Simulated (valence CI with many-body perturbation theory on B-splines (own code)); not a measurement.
## E1 line list for Md LXIX

Method: valence CI with perturbative core correlation (CI+MBPT): five valence electrons over a frozen Dirac-Fock core [Ar] 3d10, radial functions for each j: 9 s, 9 p, 8 d, 6 f, 3 g, 1 h, with the one-electron correlation potential Σ1, the two-electron term Σ2, the three-electron term Σ3, Breit, model QED; selected CI, second order for the rest (own B-spline code, finite nucleus).

No measured spectrum was set against this ion. As an estimate, large intervals hold to a few tenths of a per cent, small ones and those within an open d or f shell to about a per cent. Among the levels kept, up to 540 cm⁻¹ of a level comes from second order outside the variational space, and about a tenth of that is noise between levels of different J, which matters for small intervals.

Lines 101 to 150 of 227 in falling wavelength, among levels below 86.243 Ry, chosen from the strongest by gf and those to the six lowest levels. Wavelengths and rates use the calculated energies. Electric multipoles are in the length gauge, E1 and E2 with the static RPA response of the core. Weak lines are less certain than strong ones. Lines between different terms over intervals too small for the method are left out, as are lines whose strength nearly cancels. Where a level lies close to another of its J and parity, the split of strength between their lines is uncertain. The highest levels of a list are the least certain.

Levels are named by their leading jj configuration (3d3/2^4 stands for four electrons in 3d with j = 3/2), which in mixed levels can hold well under half, so a name can repeat and another be missing. Letters in brackets count levels of one name in rising energy.

| λ vac (nm) | Upper | Lower | A (s⁻¹) | log gf | Branch % |
| --- | --- | --- | --- | --- | --- |
| 3.535 | (4s 4p1/2^2 4p3/2 4d5/2) J=3/2 [a] | (4s 4p1/2^2 4p3/2^2) J=3/2 | 4.02e+11 | -0.52 | 6.3 |
| 3.517 | (4s 4p1/2^2 4p3/2 4d5/2) J=3/2 [a] | (4s 4p1/2^2 4p3/2^2) J=1/2 | 1.01e+11 | -1.12 | 1.6 |
| 3.476 | (4s^2 4p1/2 4d3/2 4d5/2) J=7/2 | (4s^2 4p1/2 4p3/2 4d3/2) J=7/2 | 2.84e+11 | -0.39 | 38.6 |
| 3.468 | (4s^2 4p1/2 4p3/2 4d5/2) J=3/2 [a] | (4s^2 4p1/2 4p3/2^2) J=5/2 | 9.02e+10 | -1.19 | 10.3 |
| 3.453 | (4s^2 4p1/2 4p3/2 4f5/2) J=5/2 [b] | (4s^2 4p1/2 4p3/2 4d3/2) J=3/2 [b] | 1.17e+11 | -0.90 | 1.1 |
| 3.449 | (4s^2 4p1/2 4p3/2 4f5/2) J=7/2 [a] | (4s^2 4p1/2 4p3/2 4d3/2) J=5/2 [b] | 4.80e+10 | -1.16 | 0.8 |
| 3.449 | (4s^2 4p1/2 4d3/2 4d5/2) J=5/2 | (4s^2 4p1/2 4p3/2 4d3/2) J=7/2 | 4.64e+10 | -1.30 | 3.3 |
| 3.449 | (4s^2 4p1/2 4p3/2 4f5/2) J=5/2 [a] | (4s^2 4p1/2 4p3/2 4d3/2) J=5/2 [b] | 1.05e+11 | -0.95 | 4.7 |
| 3.440 | (4s^2 4p1/2 4p3/2 4f5/2) J=7/2 [b] | (4s^2 4p1/2 4p3/2 4d3/2) J=5/2 [b] | 1.99e+10 | -1.55 | 0.3 |
| 3.439 | (4s^2 4p1/2 4p3/2 4d5/2) J=5/2 [a] | (4s^2 4p1/2 4p3/2^2) J=5/2 | 5.68e+11 | -0.22 | 68.3 |
| 3.439 | (4s^2 4p1/2 4d3/2 4d5/2) J=9/2 | (4s^2 4p1/2 4p3/2 4d3/2) J=7/2 | 2.97e+11 | -0.28 | 82.3 |
| 3.417 | (4s^2 4p1/2 4p3/2 4f5/2) J=5/2 [b] | (4s^2 4p1/2 4p3/2 4d3/2) J=5/2 [b] | 2.29e+11 | -0.62 | 2.2 |
| 3.393 | (4s^2 4p1/2 4p3/2 4d5/2) J=3/2 [a] | (4s^2 4p1/2 4p3/2^2) J=3/2 | 7.62e+11 | -0.28 | 87.1 |
| 3.393 | (4s^2 4p1/2 4d3/2 4d5/2) J=7/2 | (4s^2 4p1/2 4p3/2 4d3/2) J=5/2 [a] | 3.90e+11 | -0.27 | 53.1 |
| 3.387 | (4s 4p1/2^2 4p3/2 4d5/2) J=5/2 [a] | (4s 4p1/2^2 4p3/2^2) J=5/2 | 8.18e+11 | -0.07 | 40.3 |
| 3.385 | (4s 4p1/2^2 4p3/2 4d5/2) J=1/2 | (4s 4p1/2^2 4p3/2^2) J=3/2 | 1.08e+11 | -1.43 | 7.1 |
| 3.383 | (4s^2 4p1/2 4d3/2 4d5/2) J=5/2 | (4s^2 4p1/2 4p3/2 4d3/2) J=3/2 [a] | 3.24e+11 | -0.48 | 23.1 |
| 3.372 | (4s^2 4p1/2 4d3/2 4d5/2) J=3/2 [b] | (4s^2 4p1/2 4p3/2 4d3/2) J=1/2 [b] | 2.41e+11 | -0.78 | 1.7 |
| 3.369 | (4s 4p1/2^2 4p3/2 4d5/2) J=1/2 | (4s 4p1/2^2 4p3/2^2) J=1/2 | 1.27e+12 | -0.36 | 84.0 |
| 3.368 | (4s^2 4p1/2 4d3/2 4d5/2) J=5/2 | (4s^2 4p1/2 4p3/2 4d3/2) J=5/2 [a] | 6.04e+11 | -0.21 | 43.0 |
| 3.366 | (4s^2 4p1/2^2 4d5/2) J=5/2 | (4s^2 4p1/2^2 4p3/2) J=3/2 | 1.16e+12 | 0.07 | 100.0 |
| 3.366 | (4s^2 4p1/2 4p3/2 4d5/2) J=5/2 [a] | (4s^2 4p1/2 4p3/2^2) J=3/2 | 2.27e+11 | -0.64 | 27.3 |
| 3.363 | (4s^2 4p1/2 4d3/2 4d5/2) J=3/2 [b] | (4s^2 4p1/2 4p3/2 4d3/2) J=3/2 [b] | 5.94e+11 | -0.40 | 4.1 |
| 3.353 | (4s 4p1/2^2 4p3/2 4d5/2) J=3/2 [b] | (4s 4p1/2^2 4p3/2^2) J=3/2 | 1.56e+11 | -0.98 | 2.5 |
| 3.346 | (4s^2 4p1/2 4p3/2 4d5/2) J=3/2 [b] | (4s^2 4p1/2 4p3/2^2) J=1/2 | 1.20e+12 | -0.09 | 83.3 |
| 3.339 | (4s^2 4p1/2 4d3/2 4d5/2) J=3/2 [a] | (4s^2 4p1/2 4p3/2 4d3/2) J=1/2 [a] | 3.31e+11 | -0.65 | 21.4 |
| 3.339 | (4s^2 4p1/2 4d3/2 4d5/2) J=3/2 [a] | (4s^2 4p1/2 4p3/2 4d3/2) J=3/2 [a] | 8.18e+11 | -0.26 | 52.9 |
| 3.337 | (4s 4p1/2^2 4p3/2 4d5/2) J=3/2 [b] | (4s 4p1/2^2 4p3/2^2) J=1/2 | 9.86e+11 | -0.18 | 15.8 |
| 3.331 | (4s^2 4p1/2 4p3/2 4f5/2) J=5/2 [c] | (4s^2 4p1/2 4p3/2 4d3/2) J=3/2 [b] | 1.34e+12 | 0.13 | 12.8 |
| 3.328 | (4s^2 4p1/2 4p3/2 4d5/2) J=1/2 | (4s^2 4p1/2 4p3/2^2) J=1/2 | 1.54e+12 | -0.29 | 86.8 |
| 3.325 | (4s^2 4p1/2 4d3/2 4d5/2) J=3/2 [a] | (4s^2 4p1/2 4p3/2 4d3/2) J=5/2 [a] | 1.64e+11 | -0.96 | 10.6 |
| 3.322 | (4s^2 4p1/2 4p3/2 4f5/2) J=3/2 [b] | (4s^2 4p1/2 4p3/2 4d3/2) J=1/2 [b] | 9.57e+11 | -0.20 | 12.8 |
| 3.320 | (4s 4p1/2^2 4p3/2 4d5/2) J=7/2 [a] | (4s 4p1/2^2 4p3/2^2) J=5/2 | 1.20e+12 | 0.20 | 73.7 |
| 3.319 | (4s 4p1/2^2 4p3/2 4d5/2) J=5/2 [b] | (4s 4p1/2^2 4p3/2^2) J=3/2 | 1.98e+12 | 0.29 | 30.4 |
| 3.318 | (4s^2 4p1/2 4d3/2 4d5/2) J=1/2 | (4s^2 4p1/2 4p3/2 4d3/2) J=1/2 [a] | 1.16e+12 | -0.42 | 75.0 |
| 3.318 | (4s^2 4p1/2 4d3/2 4d5/2) J=1/2 | (4s^2 4p1/2 4p3/2 4d3/2) J=3/2 [a] | 3.24e+11 | -0.97 | 20.8 |
| 3.312 | (4s^2 4p1/2 4p3/2 4f5/2) J=3/2 [b] | (4s^2 4p1/2 4p3/2 4d3/2) J=3/2 [b] | 4.38e+10 | -1.54 | 0.6 |
| 3.308 | (4s^2 4p1/2 4p3/2 4d5/2) J=5/2 [b] | (4s^2 4p1/2 4p3/2^2) J=5/2 | 4.10e+11 | -0.39 | 15.4 |
| 3.293 | (4s 4p1/2^2 4p3/2 4d5/2) J=3/2 [a] | (4s 4p1/2^2 4p3/2^2) J=5/2 | 1.60e+11 | -0.98 | 2.5 |
| 3.285 | (4s^2 4p1/2 4p3/2 4d5/2) J=7/2 [b] | (4s^2 4p1/2 4p3/2^2) J=5/2 | 2.12e+12 | 0.44 | 99.9 |
| 3.278 | (4s^2 4p1/2 4p3/2 4f5/2) J=3/2 [b] | (4s^2 4p1/2 4p3/2 4d3/2) J=5/2 [b] | 7.16e+10 | -1.34 | 1.0 |
| 3.250 | (4s^2 4p1/2 4p3/2 4d5/2) J=3/2 [b] | (4s^2 4p1/2 4p3/2^2) J=5/2 | 1.79e+11 | -0.95 | 12.4 |
| 3.240 | (4s^2 4p1/2 4p3/2 4d5/2) J=5/2 [b] | (4s^2 4p1/2 4p3/2^2) J=3/2 | 2.23e+12 | 0.32 | 84.1 |
| 3.232 | (4s 4p1/2^2 4p3/2 4d5/2) J=7/2 [b] | (4s 4p1/2^2 4p3/2^2) J=5/2 | 8.04e+11 | 0.00 | 12.9 |
| 3.232 | (4s^2 4p1/2 4p3/2 4f5/2) J=7/2 [b] | (4s^2 4p1/2 4p3/2 4d3/2) J=7/2 | 6.31e+10 | -1.10 | 0.9 |
| 3.184 | (4s^2 4p1/2 4p3/2 4d5/2) J=3/2 [b] | (4s^2 4p1/2 4p3/2^2) J=3/2 | 3.39e+08 | -3.69 | 0.0 |
| 3.183 | (4s^2 4p1/2^2 4f5/2) J=5/2 | (4s^2 4p1/2^2 4d3/2) J=3/2 | 9.33e+11 | -0.07 | 97.6 |
| 3.181 | (4s^2 4p1/2 4p3/2 4f5/2) J=5/2 [a] | (4s^2 4p1/2 4p3/2 4d3/2) J=3/2 [a] | 1.01e+12 | -0.04 | 45.5 |
| 3.169 | (4s^2 4p1/2 4p3/2 4f5/2) J=7/2 [a] | (4s^2 4p1/2 4p3/2 4d3/2) J=5/2 [a] | 1.03e+12 | 0.09 | 17.6 |
| 3.168 | (4s^2 4p1/2 4p3/2 4d5/2) J=1/2 | (4s^2 4p1/2 4p3/2^2) J=3/2 | 1.68e+11 | -1.30 | 9.5 |

Task: How does gf follow from A for the line at 3.353 nm?

Result: gf = 1.4992 × (2J+1)_upper × A / σ², with σ = 2982349 cm⁻¹ and 2J+1 = 4: gf = 0.105.

Cost: the calculation behind this needed 3.8 min of wall time on one thread of Intel Xeon Platinum 8488C (Sapphire Rapids). The host was shared with other jobs, which can slow a run.
